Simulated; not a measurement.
All-electron atom: the astatine ion At45+ in [Kr] 4d4 (the NIST ground configuration). Method: Dirac Kohn-Sham, PBE, spin-unpolarised, spherical densities, finite nucleus; open shells fill j = l - 1/2 first; Fermi nuclear charge, rms radius 5.5391 fm; computed with a radial shooting solver on a logarithmic mesh with Libxc functionals. Some entries of the table are withheld. Estimate them.

orbital  occ.  eigenvalue (Ry)  r(max) (bohr)  <r> (bohr)
1s1/2       2        -7190.802       0.009301     0.01529
2s1/2       2              (1)        0.05456     0.06357
2p1/2       2        -1384.850        0.03964     0.05194
2p3/2       4        -1193.704        0.04770     0.06123
3s1/2       2              (2)         0.1529      0.1637
3p1/2       2        -444.2100         0.1421      0.1543
3p3/2       4        -400.0527         0.1579      0.1704
3d3/2       4        -365.5675         0.1221      0.1475
3d5/2       6        -356.2251         0.1264      0.1523
4s1/2       2        -210.5541         0.3276      0.3333
4p1/2       2        -201.0863         0.3224      0.3292
4p3/2       4        -187.0959         0.3481      0.3536
4d3/2       4        -172.1739         0.3311      0.3413
4d5/2       0        -169.2463         0.3381      0.3481

Answer. 
(1) 2s1/2 eigenvalue (Ry): -1432.926
(2) 3s1/2 eigenvalue (Ry): -465.6665

Timing: the calculation behind this took 0.09 s (wall time) on one thread (processor not recorded).
